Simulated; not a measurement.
`CCO[SiH2]N` + `[OH][SnH3]` → `N[SiH2][O][SnH3]` + ethanol  (ligand exchange at the Si–O bond)

Program: an electronic-structure code. Geometries: PBE0-D4/def2-TZVP. ΔE: electronic, gas phase. CCSD(T)/CBS is the MP2 limit (def2-TZVPP, def2-QZVPP) plus CCSD(T) − MP2 in def2-TZVPP, frozen cores. Functionals use def2-TZVPP. B3LYP here is the variant with VWN-RPA as its local correlation; programs differ in this. Elements past krypton have def2 core potentials. For Sn outer-core shells are correlated without core-valence functions, which leaves a few kJ/mol of doubt a bond. One conformer a species, not always the lowest.

Q: Is it downhill or uphill in electronic energy at CCSD(T)/CBS, and by how much? (Best estimate.)

A: Computed: Downhill: ΔE = -4.9 kcal/mol.

Q: What do these levels give: r2SCAN-D4, B3LYP-D4, r2SCAN, PBE0, SCS-MP2/def2-QZVPP, MP2/CBS(def2)? (Best estimate.)

A: Computed: r2SCAN-D4 -4.4, B3LYP-D4 -4.1, r2SCAN -4.3, PBE0 -4.1, SCS-MP2/def2-QZVPP -4.7, MP2/CBS(def2) -4.7 kcal/mol.

Largest T1 diagnostic among the species: 0.014.

The D4 term adds −0.7 kcal/mol with B3LYP and −0.4 kcal/mol with PBE0; it sums over pairs of atoms, weighted by their polarisabilities, and B3LYP, whose exchange is more repulsive, gets the larger term.

Wall-clock times of runs on species here (6 to 14 atoms): PBE0-D4/def2-TZVPP single point (4 runs), 0.8 to 4 s each on 2 to 4 threads; CCSD(T)/def2-QZVPP single point, 1.9 min on 4 threads. They ran on Arm Neoverse V1 or Arm Neoverse V2 (where recorded). Some hosts were shared with other jobs. The program was a development build.
